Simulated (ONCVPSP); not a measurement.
Transferability test, ONCV potential for Th (Z = 90)

```
Element                 : thorium
Generator               : ONCVPSP 4.0.1
Type                    : optimised norm-conserving Vanderbilt (ONCV)
Functional              : PW91
Relativity              : non-relativistic
Frozen core             : [Xe] 4f14 5d10
Valence charge          : 12
Reference configuration : 6s2 6p6 6d2 7s2
Partial waves           : 6s+7s: rc 3.15 bohr, ncon 4, nbas 8, qcut 3.5 1/bohr, 2 projectors; 6p: rc 2.50 bohr, ncon 3, nbas 6, qcut 5 1/bohr, 2 projectors, debl 2.2 Ha; 6d: rc 3.65 bohr, ncon 4, nbas 9, qcut 3.7 1/bohr, 2 projectors, debl 2.8 Ha; f scattering state at 0.3 Ha: rc 3.40 bohr, ncon 4, nbas 7, qcut 3.1 1/bohr, 2 projectors, debl 2.4 Ha
Local potential         : polynomial inside 2.10 bohr (lpopt 5, dvloc0 0 Ha)
Core correction         : polynomial model core, fcfact 0.55
```

In the f channel the program set the typed energies aside and used -0.387, 2.013 Ha.

Energies are relative to the spin-unpolarised reference configuration 6s2 6p6 6d2 7s2; without spin polarisation the order of configurations can differ from experiment.

```json
{"valence configuration": "6s2 6p6 6d2 7s1", "charge": "+1", "ΔE all-electron (eV)": "5.799", "error AE − PS (meV)": "-1.4"}
{"valence configuration": "6s2 6p6 6d2 7s0", "charge": "+2", "ΔE all-electron (eV)": "16.306", "error AE − PS (meV)": "-11"}
{"valence configuration": "6s2 6p6 6d1 7s0", "charge": "+3", "ΔE all-electron (eV)": "36.319", "error AE − PS (meV)": "-0.4"}
{"valence configuration": "6s2 6p6 6d2.5 7s1.5", "charge": "0", "ΔE all-electron (eV)": "-0.447", "error AE − PS (meV)": "-2.1"}
```

Levels in the configuration 6s2 6p6 6d2.5 7s1.5:

```json
{"level": "6s", "all-electron (eV)": "-35.219", "pseudo (eV)": "-35.254"}
{"level": "6p", "all-electron (eV)": "-22.083", "pseudo (eV)": "-22.089"}
{"level": "6d", "all-electron (eV)": "-4.000", "pseudo (eV)": "-3.995"}
{"level": "7s", "all-electron (eV)": "-3.253", "pseudo (eV)": "-3.256"}
```

Note: ghosts flagged at negative energy: f at -314.3 eV (a further GHOST(-) flag falls on a real empty level of the atom); GHOST(+) flagged for s at 21.4 eV, f at 337.7 eV. A true bound ghost makes a file unfit for plane-wave use.

Timing: the ONCVPSP run behind this needed 9.2 s (wall time) on one thread (processor not recorded).
